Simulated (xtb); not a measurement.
C$_{5}$H$_{6}$N (SMILES c1cc[nH+]cc1), charge +1, singlet, at a GFN2-xTB geometry, atoms displaced at random by about 0.02 Å a coordinate. Base run: GFN2-xTB (xtb).

Here is a job for xtb.
```
$ xtb mol.xyz --gfn 2 --chrg 1 --opt --json

# file mol.xyz
12

N     -0.02927150     0.00539421     1.29892469
C     -0.01312453     0.00562811    -1.40552359
C      0.02231754     1.13225989     0.64094478
C     -0.01541132    -1.16165286     0.63295103
C      0.00437229    -1.22134980    -0.67951538
C     -0.02944301     1.19548993    -0.69136905
H     -0.01504588     0.02340974    -2.50320746
H      0.01090234     2.07362370     1.27874816
H      0.00698715    -2.05070896     1.28016128
H     -0.03123232    -2.15293813    -1.22538995
H      0.00809276     2.16525519    -1.24569319
H     -0.00184956     0.02094777     2.30225641
```

Variants of this job, named by their change:

| change | ΔE vs base (mEh) | optimiser steps |
|---|---|---|
| base | 0.000 | 6 |
| opt level = lax | 0.000 | 6 |
| alpb = toluene | ? | 6 |
| engine = inertial | 0.008 | - |
| opt level = loose | 0.002 | 5 |
| engine = lbfgs | 0.000 | - |
| alpb = acetone | ? | 6 |
| opt level = tight | -0.001 | 7 |
| opt level = extreme | -0.001 | 9 |
| opt level = crude | 0.031 | 4 |

Task: Some entries are withheld; supply them.

Result: 
- alpb = toluene, ΔE vs base (mEh): -70.792
- alpb = acetone, ΔE vs base (mEh): -82.029
